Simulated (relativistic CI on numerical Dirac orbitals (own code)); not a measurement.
# Am⁶⁺: 5d photoemission

Computed with this model: Dirac-Coulomb-Breit CI, separate exchange-only KLI orbitals for each configuration, model QED, multiplet model of photoemission in the sudden approximation, unscaled Slater integrals; configurations [Rn] 5f3 → [Xe] 4f14 5d9 5f3 6s2 6p6; 300 K; Lorentzian 0.56 eV and Gaussian 0.6 eV FWHM. Energies are those of the free ion, without screening or charge transfer. The energies are binding energies and can lie tens of eV above those of solids. S is read from ⟨S²⟩ = S(S + 1).

Computed curve for free ion, scaled to 100 at the maximum (points under 2 are left out and the grid is thinned):

Energy (eV), Intensity and a bar:
```
    193.9        2.1 
    194.4        2.9 
    194.9        4.5 #
    195.3        7.6 ##
    195.8       20.6 ######
    196.3       57.6 #################
    196.8       63.3 ###################
    197.3       38.4 ###########
    197.7       38.6 ###########
    198.2       71.9 #####################
    198.7      100.0 ##############################
    199.2       68.6 ####################
    199.7       32.7 #########
    200.1       21.2 ######
    200.6       20.9 ######
    201.1       21.7 ######
    201.6       13.8 ####
    202.1        8.2 ##
    202.5        6.9 #
    203.0        7.7 ##
    203.5        9.1 ##
    204.0        9.5 ##
    204.5       10.8 ###
    204.9       15.5 ####
    205.4       17.8 #####
    205.9       16.7 ####
    206.4       20.3 ######
    206.9       17.4 #####
    207.3       16.6 ####
    207.8       22.1 ######
    208.3       44.5 #############
    208.8       45.8 #############
    209.2       20.9 ######
    209.7        8.5 ##
    210.2        7.3 ##
    210.7        8.3 ##
    211.2        5.4 #
    211.6        4.1 #
    212.1        4.3 #
    212.6        6.2 #
    213.1        5.0 #
    213.6        2.2 
    220.2        3.1 
    220.7        8.1 ##
    221.2       14.1 ####
    221.7        6.0 #
    226.0        2.3 
    226.4        5.3 #
    226.9        5.0 #
    231.1        2.4 
    231.6        7.4 ##
    232.1        9.6 ##
    232.5        9.5 ##
    233.0        8.3 ##
    233.5        3.2 
    234.0        2.5 
    234.5        3.7 #
    234.9        7.0 ##
    235.4        6.1 #
    235.9        2.2
```

The ground state has S = 1.38, and the centroid lies at 204.68 eV.
